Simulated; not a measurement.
Reactions of `CC[N]([GeH3])[SiH2]Cl`.

Program: an electronic-structure code. Geometries: PBE0-D4/def2-TZVP. ΔE: electronic, gas phase. CBS: MP2 limit from def2 TZ/QZ plus the TZ coupled-cluster correction, frozen cores. This one scheme is used for every species. Functionals use def2-TZVPP. B3LYP here is the variant with VWN-RPA as its local correlation; programs differ in this. For Ge outer-core shells are correlated without core-valence functions, which leaves a few kJ/mol of doubt a bond. Scalar relativity is left out up to krypton. Each species was taken in one conformer, which may not be the lowest.

```
                                                                              reaction  CCSD(T)/CBS(def2) (kJ/mol)
            `CC[N]([GeH3])[SiH2]Cl` + `[OH][GeH3]` → `[GeH3][O][GeH3]` + `CCN[SiH2]Cl`                         -20
                 `CC[N]([GeH3])[SiH2]Cl` + `OC(O)F` → `OC(F)[O][GeH3]` + `CCN[SiH2]Cl`                         -22
              `CC[N]([GeH3])[SiH2]Cl` + `F[SiH2]F` → `F[SiH](F)[GeH3]` + `CCN[SiH2]Cl`                           ?
                                  `CC[N]([GeH3])[SiH2]Cl` → `CC[NH][GeH3]` + `[SiH]Cl`                           ?
`CC[N]([GeH3])[SiH2]Cl` + `F[Si](S)(Cl)Cl` → `F[Si](Cl)(Cl)S[SiH2]Cl` + `CC[NH][GeH3]`                          14
                        `CC[N]([GeH3])[SiH2]Cl` + `SS` → `SS[SiH2]Cl` + `CC[NH][GeH3]`                          16
       `CC[N]([GeH3])[SiH2]Cl` + `CO[SiH](O)F` → `CO[SiH](F)[O][GeH3]` + `CCN[SiH2]Cl`                         -29
```

Question: Fill in the missing values. (Best estimate.)

Answer: The calculation gave: `CC[N]([GeH3])[SiH2]Cl` + `F[SiH2]F` → `F[SiH](F)[GeH3]` + `CCN[SiH2]Cl`: +7.2 kJ/mol; `CC[N]([GeH3])[SiH2]Cl` → `CC[NH][GeH3]` + `[SiH]Cl`: +275.7 kJ/mol.

Largest T1 diagnostic: 0.013, for `[SiH]Cl`.

Wall-clock times of runs on species here (3 to 16 atoms): PBE0-D4/def2-TZVPP single point (16 runs), 0.4 to 9 s each on 2 to 4 threads, plus one NVIDIA H100 GPU for 3 of the runs; PBE0-D4/def2-TZVP vibrational analysis (13 runs), 4.1 s to 3 min each on 2 to 4 threads, plus one NVIDIA H100 GPU for 3 of the runs. They ran on various AMD EPYC, Arm Neoverse and Intel Xeon processors (where recorded). Some hosts and some GPUs were shared with other jobs. The program was a development build.
